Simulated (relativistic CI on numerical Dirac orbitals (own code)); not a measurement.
Inner-shell lines of Pr XXVII

Computed by Dirac-Coulomb-Breit CI, orbitals from a KLI potential per configuration, QED by a radiative potential, unscaled Slater integrals (own radial code, finite nucleus).

Configurations in the expansion (outside the closed core [Ne] 3s2 3d10): 3p⁶4s²4p³, 3p⁵4s²4p³4d, 3p⁵4s²4p³5s, 3p⁵4s²4p³5d, 3p⁶4s4p⁴, 3p⁵4s4p⁴5s. Levels of other configurations are missing.

The table holds the strongest lines. The upper levels have an inner-shell vacancy. Auger decay, open to those above the ionisation limit, is not computed, and radiative decays to configurations outside the model are missing too. Absolute energies can be off by a few tenths of a per cent, so close lines can change order. LS names give the leading component, which can be well under half, for lower levels too. Brackets number the levels in order of energy.

```tsv
E (eV)	Upper	Lower	A (s⁻¹)	gA (s⁻¹)
1239.13	3p⁵4s²4p³4d ²D5/2 [27]	3p⁶4s²4p³ ²P°3/2 [1]	3.61e+12	2.16e+13
1239.81	3p⁵4s²4p³4d ²D5/2 [121]	3p⁶4s²4p³ ²P°3/2 [5]	3.56e+12	2.13e+13
1240.36	3p⁵4s²4p³4d ²P3/2 [58]	3p⁶4s²4p³ ⁴S°3/2 [2]	5.75e+12	2.30e+13
1241.40	3p⁵4s²4p³4d ⁴P5/2 [62]	3p⁶4s²4p³ ⁴S°3/2 [2]	1.51e+13	9.09e+13
1241.40	3p⁵4s²4p³4d ²D3/2 [29]	3p⁶4s²4p³ ²P°3/2 [1]	7.88e+12	3.15e+13
1242.37	3p⁵4s²4p³4d ⁴D7/2 [75]	3p⁶4s²4p³ ²D°5/2 [3]	3.36e+12	2.69e+13
1242.94	3p⁵4s²4p³4d ²F7/2 [76]	3p⁶4s²4p³ ²D°5/2 [3]	1.25e+13	1.00e+14
1243.57	3p⁵4s²4p³4d ²D5/2 [32]	3p⁶4s²4p³ ²P°3/2 [1]	1.57e+13	9.40e+13
1243.96	3p⁵4s²4p³4d ²D5/2 [80]	3p⁶4s²4p³ ²D°5/2 [3]	7.61e+12	4.57e+13
1243.98	3p⁵4s²4p³4d ²D3/2 [33]	3p⁶4s²4p³ ²P°3/2 [1]	9.43e+12	3.77e+13
1244.36	3p⁵4s²4p³4d ²P1/2 [127]	3p⁶4s²4p³ ²P°3/2 [5]	1.03e+13	2.06e+13
1245.02	3p⁵4s²4p³4d ²D5/2 [128]	3p⁶4s²4p³ ²P°3/2 [5]	1.36e+13	8.18e+13
1245.51	3p⁵4s²4p³4d ²D3/2 [98]	3p⁶4s²4p³ ²P°1/2 [4]	1.79e+13	7.17e+13
1247.63	3p⁵4s²4p³4d ²D3/2 [132]	3p⁶4s²4p³ ²P°3/2 [5]	1.64e+13	6.56e+13
1249.96	3p⁵4s²4p³4d ²P3/2 [95]	3p⁶4s²4p³ ²D°5/2 [3]	1.15e+13	4.59e+13
1334.21	3p⁵4s²4p³4d ²D5/2 [170]	3p⁶4s²4p³ ²D°5/2 [3]	4.35e+12	2.61e+13
1336.78	3p⁵4s²4p³4d ⁴P5/2 [149]	3p⁶4s²4p³ ²P°3/2 [1]	8.44e+12	5.07e+13
1336.97	3p⁵4s²4p³4d ⁴F3/2 [168]	3p⁶4s²4p³ ⁴S°3/2 [2]	6.94e+12	2.78e+13
1337.51	3p⁵4s²4p³4d ⁴D3/2 [150]	3p⁶4s²4p³ ²P°3/2 [1]	6.20e+12	2.48e+13
1338.42	3p⁵4s²4p³4d ²F7/2 [174]	3p⁶4s²4p³ ²D°5/2 [3]	8.87e+12	7.10e+13
1349.03	3p⁵4s²4p³4d ²P3/2 [213]	3p⁶4s²4p³ ²P°3/2 [5]	6.21e+12	2.48e+13
1351.06	3p⁵4s²4p³4d ²D5/2 [214]	3p⁶4s²4p³ ²P°3/2 [5]	6.14e+12	3.68e+13
1578.23	3p⁵4s²4p³5d ²P3/2 [272]	3p⁶4s²4p³ ²P°3/2 [1]	9.08e+12	3.63e+13
1578.51	3p⁵4s²4p³5d ²D5/2 [273]	3p⁶4s²4p³ ²P°3/2 [1]	6.41e+12	3.85e+13
1579.00	3p⁵4s²4p³5d ⁴P5/2 [315]	3p⁶4s²4p³ ⁴S°3/2 [2]	5.20e+12	3.12e+13
1579.07	3p⁵4s²4p³5d ⁴P1/2 [275]	3p⁶4s²4p³ ²P°3/2 [1]	1.19e+13	2.37e+13
1579.20	3p⁵4s²4p³5d ²F7/2 [343]	3p⁶4s²4p³ ²D°5/2 [3]	6.10e+12	4.88e+13
1579.59	3p⁵4s²4p³5d ²D5/2 [346]	3p⁶4s²4p³ ²D°5/2 [3]	9.40e+12	5.64e+13
1579.66	3p⁵4s²4p³5d ²P3/2 [347]	3p⁶4s²4p³ ²D°5/2 [3]	1.02e+13	4.09e+13
1579.68	3p⁵4s²4p³5d ²P1/2 [321]	3p⁶4s²4p³ ⁴S°3/2 [2]	1.03e+13	2.07e+13
1580.01	3p⁵4s²4p³5d ²D5/2 [422]	3p⁶4s²4p³ ²P°3/2 [5]	3.43e+12	2.06e+13
1581.03	3p⁵4s²4p³5d ²P1/2 [378]	3p⁶4s²4p³ ²P°1/2 [4]	1.06e+13	2.11e+13
1581.56	3p⁵4s²4p³5d ²D5/2 [426]	3p⁶4s²4p³ ²P°3/2 [5]	3.49e+12	2.09e+13
1586.17	3p⁵4s²4p³5d ²D5/2 [438]	3p⁶4s²4p³ ²P°3/2 [5]	4.62e+12	2.77e+13
1678.91	3p⁵4s²4p³5d ²D5/2 [455]	3p⁶4s²4p³ ²P°3/2 [1]	4.48e+12	2.69e+13
```

The calculation behind this took 0.74 s of wall time on one thread (processor not recorded).
